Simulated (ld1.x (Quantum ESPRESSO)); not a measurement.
## PBEsol PAW dataset for U, fully relativistic all-electron reference.

ld1.x (Quantum ESPRESSO) 7.5 was run on this input:

```
&input
   title='U', zed=92., rel=2, dft='PBESOL', iswitch=3,
   config='[Rn] 5f3 6d1 7s2 7p0', rel_dist='average',
   nld=7, rlderiv=4.95, eminld=-6.0, emaxld=5.0, deld=0.02
 /
 &inputp
   pseudotype=3, lpaw=.true., tm=.true., lloc=-1, rcloc=2.40,
   nlcc=.true., new_core_ps=.true.,
   which_augfun='BESSEL', rmatch_augfun=0.90,
   file_pseudopw='U.UPF', file_wfcaegen='ae.wfc', file_wfcncgen='nc.wfc', file_beta='beta', file_chi='chi', file_wfcusgen='us.wfc'
 /
8
6S  1  0   2.00   0.00  1.85  2.15  0.0
7S  2  0   2.00   0.00  1.85  2.15  0.0
6P  2  1   6.00   0.00  2.60  3.30  0.0
7P  3  1   0.00   0.00  2.60  3.30  0.0
6D  3  2   1.00   0.00  3.25  4.55  0.0
6D  3  2   0.00   2.05  3.25  4.55  0.0
5F  4  3   3.00   0.00  0.85  1.15  0.0
5F  4  3   0.00   2.05  0.85  1.15  0.0
 &test
   configts(1)='5f3 6s2 6p6 6d1 7s2 7p0'
 /
```

Command:

```bash
ld1.x < U.in > U.out
```

Output (shortened: banner, matrices, multipoles, cross overlaps and the repeated all-electron block are left out):

```
Program LD1 v.7.5
 classical turning point too close to mesh           7           0          -1
 classical turning point too close to mesh           7           1           1
 classical turning point too close to mesh           7           1          -2
     --------------------------- All-electron run ----------------------------

     U
     dirac relativistic calculation

     atomic number is 92.00
     dft =PBESOL   lsd =0 sic =0 latt =0  beta=0.20 tr2=1.0E-14
     Exchange-correlation= PBESOL
                           (   1   4  10   8   0   0   0)
     mesh =1291 r(mesh) =  99.80432 a.u. xmin = -7.00 dx = 0.01250
     1 Ry =  13.60569312 eV, c = 137.03599908

     n l j   nl                  e(Ry)          e(Ha)          e(eV)
     Spin orbit split results
     1 0 0.5 1S 1( 2.00)     -8511.0088     -4255.5044   -115798.1740
     2 0 0.5 2S 1( 2.00)     -1589.4631      -794.7315    -21625.7469
     2 1 0.5 2P 1( 2.00)     -1532.3569      -766.1785    -20848.7783
     2 1 1.5 2P 1( 4.00)     -1251.0141      -625.5071    -17020.9145
     3 0 0.5 3S 1( 2.00)      -401.1806      -200.5903     -5458.3397
     3 1 0.5 3P 1( 2.00)      -375.3029      -187.6514     -5106.2560
     3 1 1.5 3P 1( 4.00)      -310.4802      -155.2401     -4224.2990
     4 0 0.5 4S 1( 2.00)      -102.1793       -51.0897     -1390.2205
     4 1 0.5 4P 1( 2.00)       -90.5408       -45.2704     -1231.8705
     4 1 1.5 4P 1( 4.00)       -73.6346       -36.8173     -1001.8496
     3 2 1.5 3D 1( 4.00)      -269.6362      -134.8181     -3668.5867
     3 2 2.5 3D 1( 6.00)      -256.4893      -128.2446     -3489.7141
     5 0 0.5 5S 1( 2.00)       -22.6948       -11.3474      -308.7783
     5 1 0.5 5P 1( 2.00)       -18.1819        -9.0910      -247.3775
     5 1 1.5 5P 1( 4.00)       -14.1763        -7.0881      -192.8781
     4 2 1.5 4D 1( 4.00)       -55.1381       -27.5691      -750.1923
     4 2 2.5 4D 1( 6.00)       -52.0307       -26.0153      -707.9134
     6 0 0.5 6S 1( 2.00)        -3.5026        -1.7513       -47.6559
     5 2 1.5 5D 1( 4.00)        -7.5890        -3.7945      -103.2539
     5 2 2.5 5D 1( 6.00)        -6.9958        -3.4979       -95.1822
     4 3 2.5 4F 1( 6.00)       -27.7193       -13.8596      -377.1397
     4 3 3.5 4F 1( 8.00)       -26.9098       -13.4549      -366.1261
     6 1 0.5 6P 1( 2.00)        -2.2012        -1.1006       -29.9484
     6 1 1.5 6P 1( 4.00)        -1.5470        -0.7735       -21.0483
     5 3 2.5 5F 1( 1.29)        -0.2734        -0.1367        -3.7195
     5 3 3.5 5F 1( 1.71)        -0.2124        -0.1062        -2.8899
     6 2 1.5 6D 1( 0.40)        -0.1955        -0.0978        -2.6603
     6 2 2.5 6D 1( 0.60)        -0.1593        -0.0796        -2.1668
     7 0 0.5 7S 1( 2.00)        -0.3141        -0.1571        -4.2738
     7 1 0.5 7P 1( 0.00)        -0.1167        -0.0583        -1.5871
     7 1 1.5 7P 1( 0.00)        -0.0731        -0.0365        -0.9941
     Averaged results
     1 0     1S 1( 2.00)     -8511.0088     -4255.5044   -115798.1740
     2 0     2S 1( 2.00)     -1589.4631      -794.7315    -21625.7469
     2 1     2P 1( 6.00)     -1344.7951      -672.3975    -18296.8691
     3 0     3S 1( 2.00)      -401.1806      -200.5903     -5458.3397
     3 1     3P 1( 6.00)      -332.0878      -166.0439     -4518.2847
     4 0     4S 1( 2.00)      -102.1793       -51.0897     -1390.2205
     4 1     4P 1( 6.00)       -79.2700       -39.6350     -1078.5232
     3 2     3D 1(10.00)      -261.7480      -130.8740     -3561.2631
     5 0     5S 1( 2.00)       -22.6948       -11.3474      -308.7783
     5 1     5P 1( 6.00)       -15.5115        -7.7557      -211.0446
     4 2     4D 1(10.00)       -53.2737       -26.6368      -724.8250
     6 0     6S 1( 2.00)        -3.5026        -1.7513       -47.6559
     5 2     5D 1(10.00)        -7.2331        -3.6165       -98.4109
     4 3     4F 1(14.00)       -27.2567       -13.6283      -370.8462
     6 1     6P 1( 6.00)        -1.7651        -0.8825       -24.0150
     5 3     5F 1( 3.00)        -0.2385        -0.1193        -3.2454
     6 2     6D 1( 1.00)        -0.1738        -0.0869        -2.3642
     7 0     7S 1( 2.00)        -0.3141        -0.1571        -4.2738
     7 1     7P 1( 0.00)        -0.0876        -0.0438        -1.1918

     final scf error:  7.9E-15 reached in  30 iterations

     Etot =  -56151.948719 Ry,  -28075.974359 Ha, -763986.182528 eV

     Ekin =   68910.056415 Ry,   34455.028208 Ha,  937569.080673 eV
     Encl = -145063.826986 Ry,  -72531.913493 Ha,-1973693.913222 eV
     Eh   =   20945.234402 Ry,   10472.617201 Ha,  284974.431659 eV
     Exc  =    -943.412549 Ry,    -471.706275 Ha,  -12835.781637 eV

     normalization and overlap integrals

     s(1S/1S) =  1.000000  <r> =   0.0136  <r2> =    0.0003  r(max) =   0.0082
     s(2S/2S) =  1.000000  <r> =   0.0565  <r2> =    0.0039  r(max) =   0.0481
     s(2P/2P) =  1.000000  <r> =   0.0458  <r2> =    0.0027  r(max) =   0.0352
     s(2P/2P) =  1.000000  <r> =   0.0560  <r2> =    0.0038  r(max) =   0.0435
     s(3S/3S) =  1.000000  <r> =   0.1471  <r2> =    0.0249  r(max) =   0.1375
     s(3P/3P) =  1.000000  <r> =   0.1383  <r2> =    0.0224  r(max) =   0.1275
     s(3P/3P) =  1.000000  <r> =   0.1567  <r2> =    0.0285  r(max) =   0.1445
     s(4S/4S) =  1.000000  <r> =   0.3200  <r2> =    0.1157  r(max) =   0.3060
     s(4P/4P) =  1.000000  <r> =   0.3184  <r2> =    0.1155  r(max) =   0.3022
     s(4P/4P) =  1.000000  <r> =   0.3550  <r2> =    0.1431  r(max) =   0.3339
     s(3D/3D) =  1.000000  <r> =   0.1351  <r2> =    0.0214  r(max) =   0.1112
     s(3D/3D) =  1.000000  <r> =   0.1405  <r2> =    0.0230  r(max) =   0.1154
     s(5S/5S) =  1.000000  <r> =   0.6675  <r2> =    0.4983  r(max) =   0.6317
     s(5P/5P) =  1.000000  <r> =   0.6948  <r2> =    0.5422  r(max) =   0.6559
     s(5P/5P) =  1.000000  <r> =   0.7741  <r2> =    0.6727  r(max) =   0.7249
     s(4D/4D) =  1.000000  <r> =   0.3517  <r2> =    0.1426  r(max) =   0.3217
     s(4D/4D) =  1.000000  <r> =   0.3627  <r2> =    0.1514  r(max) =   0.3339
     s(6S/6S) =  1.000000  <r> =   1.4736  <r2> =    2.4261  r(max) =   1.3542
     s(5D/5D) =  1.000000  <r> =   0.8682  <r2> =    0.8564  r(max) =   0.7813
     s(5D/5D) =  1.000000  <r> =   0.8965  <r2> =    0.9131  r(max) =   0.8112
     s(4F/4F) =  1.000000  <r> =   0.3521  <r2> =    0.1453  r(max) =   0.2839
     s(4F/4F) =  1.000000  <r> =   0.3575  <r2> =    0.1497  r(max) =   0.2874
     s(6P/6P) =  1.000000  <r> =   1.6506  <r2> =    3.0644  r(max) =   1.4780
     s(6P/6P) =  1.000000  <r> =   1.8935  <r2> =    4.0429  r(max) =   1.6748
     s(5F/5F) =  1.000000  <r> =   1.4783  <r2> =    2.7684  r(max) =   1.0547
     s(5F/5F) =  1.000000  <r> =   1.5350  <r2> =    3.0201  r(max) =   1.0814
     s(6D/6D) =  1.000000  <r> =   3.1512  <r2> =   11.8908  r(max) =   2.3472
     s(6D/6D) =  1.000000  <r> =   3.3733  <r2> =   13.6901  r(max) =   2.4675
     s(7S/7S) =  1.000000  <r> =   4.0465  <r2> =   18.4980  r(max) =   3.5016
     s(7P/7P) =  1.000000  <r> =   5.3468  <r2> =   32.8301  r(max) =   4.4403
     s(7P/7P) =  1.000000  <r> =   6.3131  <r2> =   45.9687  r(max) =   5.0948

     ------------------------ End of All-electron run ------------------------

     --------------------- Generating PAW atomic setup --------------------

      Generating local potential from pseudized AE potential:
      Matching radius rcloc =   2.4000

      Local pseudo, rcloc= 2.407 Estimated cut-off energy=     4.36 Ry

      Computing core charge for nlcc:

       r > 1.12 : true rho core
      Core charge pseudized with two Bessel functions
      Integrated core pseudo-charge :  27.69

     Fully relativistic calculation: |psi|^2

     Wfc 6S LC norm =  0.99970777 SC norm =  0.00029223 missing  0.00000000
     Speed at rcutus      0.537 a.u.,  v/c =  0.003919,  (v/c)^2 = -0.00001536

     Wfc 7S LC norm =  0.99996360 SC norm =  0.00003579 missing  0.00000061
     Speed at rcutus      0.348 a.u.,  v/c =  0.002539,  (v/c)^2 =  0.00000644

     Wfc 6P LC norm =  0.99976795 SC norm =  0.00023205 missing  0.00000000
     Speed at rcutus      0.181 a.u.,  v/c =  0.001323,  (v/c)^2 = -0.00000175

     Wfc 6P LC norm =  0.99982317 SC norm =  0.00017682 missing  0.00000000
     Speed at rcutus      0.219 a.u.,  v/c =  0.001598,  (v/c)^2 = -0.00000255

     Wfc 7P LC norm =  0.99998041 SC norm =  0.00001951 missing  0.00000008
     Speed at rcutus      0.333 a.u.,  v/c =  0.002433,  (v/c)^2 =  0.00000592

     Wfc 7P LC norm =  0.99998587 SC norm =  0.00001271 missing  0.00000142
     Speed at rcutus      0.238 a.u.,  v/c =  0.001739,  (v/c)^2 =  0.00000302

     Wfc 6D LC norm =  0.99993632 SC norm =  0.00006367 missing  0.00000002
     Speed at rcutus      0.164 a.u.,  v/c =  0.001194,  (v/c)^2 =  0.00000143

     Wfc 6D LC norm =  0.99994467 SC norm =  0.00005456 missing  0.00000077
     Speed at rcutus      0.190 a.u.,  v/c =  0.001384,  (v/c)^2 =  0.00000192

     Wfc 5F LC norm =  0.99970586 SC norm =  0.00029414 missing  0.00000000
     Speed at rcutus      2.905 a.u.,  v/c =  0.021197,  (v/c)^2 =  0.00044930

     Wfc 5F LC norm =  0.99972158 SC norm =  0.00027838 missing  0.00000005
     Speed at rcutus      2.867 a.u.,  v/c =  0.020919,  (v/c)^2 =  0.00043760
      Wfc-us  6S rcutus= 2.124  Estimated cut-off energy=    12.02 Ry
      Wfc-us  7S rcutus= 2.124  Estimated cut-off energy=    23.25 Ry
      Wfc-us  6P rcutus= 3.331  Estimated cut-off energy=     8.14 Ry
      Wfc-us  6P rcutus= 3.331  Estimated cut-off energy=     7.90 Ry
      Wfc-us  7P rcutus= 3.331  Estimated cut-off energy=     6.24 Ry
      Wfc-us  7P rcutus= 3.331  Estimated cut-off energy=    14.75 Ry
      Wfc-us  6D rcutus= 4.496  Estimated cut-off energy=     5.84 Ry
      Wfc-us  6D rcutus= 4.496  Estimated cut-off energy=     5.79 Ry
      Wfc-us  6D rcutus= 4.496  Estimated cut-off energy=     7.93 Ry
      Wfc-us  6D rcutus= 4.496  Estimated cut-off energy=     7.69 Ry
      Wfc-us  5F rcutus= 1.137  Estimated cut-off energy=   118.52 Ry
      Wfc-us  5F rcutus= 1.137  Estimated cut-off energy=   118.30 Ry
      Wfc-us  5F rcutus= 1.137  Estimated cut-off energy=   124.33 Ry
      Wfc-us  5F rcutus= 1.137  Estimated cut-off energy=   123.72 Ry

     Required augmentation: BESSEL   radius:    0.900000
     Suggested rho cutoff for augmentation: 187.62 Ry

     Estimated PAW energy =-1027.806160 Ryd

     ------------------- End of pseudopotential generation -------------------

 classical turning point too close to mesh           7           0          -1
 classical turning point too close to mesh           7           1           1
 classical turning point too close to mesh           7           1          -2
     Computing logarithmic derivative in   4.93810
     Computing logarithmic derivative in   4.93810
     Computing the partial wave expansion
     R is outside the sphere for l=    0 j= 0.50
     R is outside the sphere for l=    0 j= 0.50
     R is outside the sphere for l=    1 j= 0.50
     R is outside the sphere for l=    1 j= 0.50
     R is outside the sphere for l=    1 j= 1.50
     R is outside the sphere for l=    1 j= 1.50
     R is outside the sphere for l=    2 j= 1.50
     R is outside the sphere for l=    2 j= 1.50
     R is outside the sphere for l=    2 j= 2.50
     R is outside the sphere for l=    2 j= 2.50
     R is outside the sphere for l=    3 j= 2.50
     R is outside the sphere for l=    3 j= 2.50
     R is outside the sphere for l=    3 j= 3.50
     R is outside the sphere for l=    3 j= 3.50

     ---------------------- Testing the pseudopotential ----------------------

     U
     dirac relativistic calculation

     atomic number is 92.00   valence charge is 14.00
     dft = SLA  PW   PSX  PSC   lsd =0 sic =0 latt =0  beta=0.20 tr2=1.0E-14
     mesh =1291 r(mesh) =  99.80432 xmin = -7.00 dx = 0.01250

     n l  j  nl             e AE (Ry)       e PS (Ry)    De AE-PS (Ry)
     4 3 2.5 5F   1( 1.29)       -0.27338       -0.27338        0.00000
     4 3 3.5 5F   1( 1.71)       -0.21240       -0.21241        0.00000
     1 0 0.5 6S   1( 2.00)       -3.50264       -3.50265        0.00000
     2 1 0.5 6P   1( 2.00)       -2.20117       -2.20117        0.00000
     2 1 1.5 6P   1( 4.00)       -1.54702       -1.54702        0.00000
     3 2 1.5 6D   1( 0.40)       -0.19553       -0.19553        0.00000
     3 2 2.5 6D   1( 0.60)       -0.15926       -0.15926        0.00000
     2 0 0.5 7S   1( 2.00)       -0.31412       -0.31412       -0.00000
     3 1 0.5 7P   1( 0.00)       -0.11665       -0.11665       -0.00000
     3 1 1.5 7P   1( 0.00)       -0.07307       -0.07307       -0.00000

     eps = 7.6E-15  iter =  7

     Etot =  -56151.948719 Ry,  -28075.974359 Ha, -763986.182528 eV
     Etotps = -1027.806154 Ry,    -513.903077 Ha,  -13984.015123 eV

     Ekin =     222.220433 Ry,     111.110216 Ha,    3023.463013 eV
     Encl =    -394.031075 Ry,    -197.015538 Ha,   -5361.065890 eV
     Ehrt =      87.417025 Ry,      43.708513 Ha,    1189.369222 eV
     Ecxc =    -943.412537 Ry,    -471.706269 Ha,  -12835.781467 eV
     (Ecc =     -78.753549 Ry,     -39.376774 Ha,   -1071.496619 eV)

     ---------------------- End of pseudopotential test ----------------------
```

Generation and configuration tests took about 2.7 s on one core of a shared server CPU.
